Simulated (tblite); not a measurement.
Species: C7H7OPS.
Z-matrix (Å and degrees, GFN2-xTB geometry), rows numbered from 1:
```
C 
S   1  1.8159
C   2  1.7644  1  105.37
C   3  1.3942  2  122.58  1    -1.12
C   4  1.3781  3  122.02  2   179.79
C   5  1.3900  4  124.32  3     0.01
C   6  1.4531  5  121.40  4  -179.77
O   7  1.2088  6  123.03  5   179.96
P   6  1.7569  5  124.92  4     0.19
C   3  1.3876  2  114.42  1   178.87
H   1  1.0856  2  105.28  3  -178.76
H   1  1.0861  2  110.18  3    62.97
H   1  1.0860  2  110.13  3   -60.55
H   4  1.0782  3  119.90  2    -0.28
H   5  1.0837  4  118.08  3   179.99
H   7  1.1081  6  115.67  5    -0.05
H  10  1.0829  3  116.74  2     0.12
```

Method: GFN2-xTB as coded in tblite; computed harmonic values from a numerical Hessian at the method's own geometry, unscaled. The method is semi-empirical: single wavenumbers can be off by several per cent or more. One conformer, not necessarily the lowest.

Harmonic wavenumbers (cm⁻¹): 38.8, 64.7, 135.9, 139.6, 198.2, 214.2, 222.2, 285.1, 313.7, 314.6, 398.6, 421.7, 566.8, 595.2, 637.0, 699.2, 729.4, 781.2, 839.0, 859.2, 897.1, 916.7, 925.6, 933.4, 946.6, 1090.1, 1153.6, 1224.0, 1252.0, 1300.9, 1313.7, 1371.9, 1375.5, 1448.4, 1452.1, 1484.3, 1538.5, 1708.1, 2753.3, 3026.3, 3035.8, 3036.5, 3050.7, 3058.0, 3108.3.

A = 2970, B = 513.1, C = 438.7 MHz; mass 169.996 u (most abundant isotopes); point group Cs, symmetry number 1.

**Question.** What is the zero-point energy?

**Answer.** Half the sum of the wavenumbers: 25928 cm⁻¹ = 310.17 kJ/mol.

**Question.** Give the ideal-gas entropy at 298.15 K and 1 bar in the rigid-rotor, harmonic-oscillator model (classical rotation).

**Answer.** Translation 172.91, rotation 127.84, vibration 129.33: S = 430.1 J/(mol K).

**Question.** And Cp and H(298.15 K) − H(0)?

**Answer.** Cp = 166.26 J/(mol K), of which vibrations give 133.01 (their classical limit is 45 R = 374.2); H(298.15 K) − H(0) = 30.29 kJ/mol without the zero-point energy, 20.38 from vibrations.

**Question.** How do the functions run with temperature in this model?

**Answer.** 
```json
{"T (K)": "50", "S (J/(mol K))": "255.5", "Cp (J/(mol K))": "54.7", "H − H(0) (kJ/mol)": "2.11", "G − H(0) (kJ/mol)": "-10.66", "ln q(vib)": "0.61"}
{"T (K)": "100", "S (J/(mol K))": "301.8", "Cp (J/(mol K))": "81.6", "H − H(0) (kJ/mol)": "5.53", "G − H(0) (kJ/mol)": "-24.65", "ln q(vib)": "1.84"}
{"T (K)": "373.15", "S (J/(mol K))": "470.5", "Cp (J/(mol K))": "195.0", "H − H(0) (kJ/mol)": "43.86", "G − H(0) (kJ/mol)": "-131.72", "ln q(vib)": "9.39"}
{"T (K)": "500", "S (J/(mol K))": "533.5", "Cp (J/(mol K))": "235.5", "H − H(0) (kJ/mol)": "71.28", "G − H(0) (kJ/mol)": "-195.47", "ln q(vib)": "12.78"}
{"T (K)": "750", "S (J/(mol K))": "640.1", "Cp (J/(mol K))": "289.4", "H − H(0) (kJ/mol)": "137.48", "G − H(0) (kJ/mol)": "-342.62", "ln q(vib)": "19.08"}
{"T (K)": "1000", "S (J/(mol K))": "728.3", "Cp (J/(mol K))": "322.7", "H − H(0) (kJ/mol)": "214.29", "G − H(0) (kJ/mol)": "-514.00", "ln q(vib)": "24.81"}
```

q(vib) and H(0) count from the zero-point level.

**Question.** Blend soft modes into free rotors: weight 1/[1 + (100 cm⁻¹/ν̃)⁴] for the oscillator and the rest for a rotor with moment μB/(μ + B), μ = h/(8π²ν), B = 10⁻⁴⁴ kg m². What vibrational entropy results?

**Answer.** 119.03 J/(mol K) in place of 129.33, which changes −T·S at 298.15 K by +3.07 kJ/mol.

Hindered rotation and anharmonicity are outside this model. Other conformers, if any are populated, would add a mixing term that is left out.
